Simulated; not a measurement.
Gas-phase electronic energies from the program, PBE0-D4/def2-TZVP geometries. CBS: MP2 limit from def2 TZ/QZ plus the TZ coupled-cluster correction, frozen cores. Functionals use def2-TZVPP. B3LYP here is the variant with VWN-RPA as its local correlation; programs differ in this. For Ga outer-core shells are correlated without core-valence functions, which leaves a few kJ/mol of doubt a bond. Scalar relativity is left out up to krypton. One conformer a species, not always the lowest. Close contacts that the SMILES don't draw, and that count in the energies: Ga···O 2.21 Å in `OC[CH2][GaH2]`.

Reaction (substitution at a C–C bond): `OC[CH2][GaH2]` + `NC=C=O` → `O=C=CNCO` + `[CH3][GaH2]`

```tsv
level	ΔE (kcal/mol)	difference from CCSD(T)/CBS
PBE-D4	8.3	-1.5
r2SCAN-D4	9.1	-0.7
PBE0-D4	8.6	-1.2
B3LYP-D4	8.0	-1.8
ωB97X-V	8.9	-0.9
ωB97M-V	9.5	-0.3
B2PLYP	8.3	-1.5
PBE	7.7	-2.1
B3LYP	7.0	-2.8
HF/def2-TZVPP	6.3	-3.5
CCSD(T)/def2-TZVPP	10.0	0.2
HF/def2-QZVPP	5.9	-3.9
MP2/def2-QZVPP	10.0	0.2
HF/CBS(def2)	5.8	-4.0
MP2/CBS(def2)	10.0	0.2
CCSD/CBS(def2)	9.4	-0.4
CCSD(T)/CBS	9.8	0
```

Largest T1 diagnostic among the species: 0.015.

The D4 term adds +1.0 kcal/mol with B3LYP and +0.5 kcal/mol with PBE0; it sums over pairs of atoms, weighted by their polarisabilities, and B3LYP, whose exchange is more repulsive, gets the larger term. In def2-TZVPP, CCSD(T) changes the Hartree–Fock value by +3.8 kcal/mol (the triples alone add +0.4 kcal/mol) and MP2 changes it by +4.0 kcal/mol.

CCSD(T)/CBS has its own doubt, a few kJ/mol and more with outer-core shells, so smaller differences from it don't rank the levels.

Wall times of runs on species here (7 to 11 atoms): PBE-D4/def2-TZVPP single point (4 runs), 1.4 to 2.5 s each; r2SCAN-D4/def2-TZVPP single point (4 runs), 2.6 to 4.8 s each; MP2/def2-QZVPP single point (4 runs), 8.5 to 25 s each; CCSD(T)/def2-TZVPP single point (4 runs), 17 s to 4.1 min each. They ran on 2 to 4 threads of various Arm Neoverse and Intel Xeon processors (where recorded). Some hosts were shared, so the times are rough. The program was a development build.
